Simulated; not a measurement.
Consider the redistribution: `[SiH3][SiH2][GeH2][SiH2][GeH3]` + `CB(C)[SiH3]` → `C[B](C)[GeH3]` + `[SiH3][SiH2][GeH2][SiH2][SiH3]`.

Isolated molecules relaxed with PBE0-D4/def2-TZVP; ΔE leaves out vibrations. CCSD(T)/CBS adds triple-zeta CCSD(T) − MP2 to the extrapolated MP2 energy (def2 sets, frozen cores). Functionals use def2-TZVPP. B3LYP here is the variant with VWN-RPA as its local correlation; programs differ in this. For Ge outer-core shells are correlated without core-valence functions, which leaves a few kJ/mol of doubt a bond. Scalar relativity is left out up to krypton. One conformer a species, not always the lowest.

| level | ΔE (kJ/mol) | difference from CCSD(T)/CBS |
| --- | --- | --- |
| PBE0-D4 | 2.4 | 1.6 |
| B3LYP-D4 | 3.2 | 2.4 |
| r2SCAN0-D4 | 2.5 | 1.7 |
| ωB97M-V | 3.6 | 2.8 |
| PBE-QIDH | 2.2 | 1.4 |
| PBE | 2.1 | 1.3 |
| PBE0 | 2.4 | 1.6 |
| B3LYP | 3.1 | 2.3 |
| LC-ωPBE | 2.1 | 1.3 |
| HF/def2-SVP | 4.8 | 4.0 |
| CCSD/def2-SVP | 5.5 | 4.7 |
| MP2/def2-TZVPP | 1.7 | 0.9 |
| SCS-MP2/def2-TZVPP | 2.2 | 1.4 |
| CCSD(T)/def2-TZVPP | 1.7 | 0.9 |
| MP2/def2-QZVPP | 1.3 | 0.5 |
| SCS-MP2/def2-QZVPP | 1.8 | 1.0 |
| CCSD(T)/CBS | 0.8 | 0 |

Largest T1 diagnostic among the species: 0.013.

Leaving LDA and LC-ωPBE aside and taking each functional with its dispersion term where it has one, the values, not all of them listed here, spread over 2.1 kJ/mol, from revPBE-D4 to BHLYP-D4. At CCSD(T), def2-SVP lies +4.7 kJ/mol from the extrapolated value and def2-TZVPP +0.9 kJ/mol.

CCSD(T)/CBS has its own doubt, a few kJ/mol and more with outer-core shells, so smaller differences from it don't rank the levels.

Wall times of runs on species here (13 to 17 atoms): revPBE-D4/def2-TZVPP single point (4 runs), 1.6 to 3.4 s each on 3 to 4 threads, plus one NVIDIA H100 GPU for 2 of the runs; PBE0-D4/def2-TZVP vibrational analysis (2 runs), 1.8 to 2.8 min each on 4 threads. They ran on AMD EPYC 7R13 or Arm Neoverse V2 (where recorded). Some hosts and some GPUs were shared, and the program was a development build.
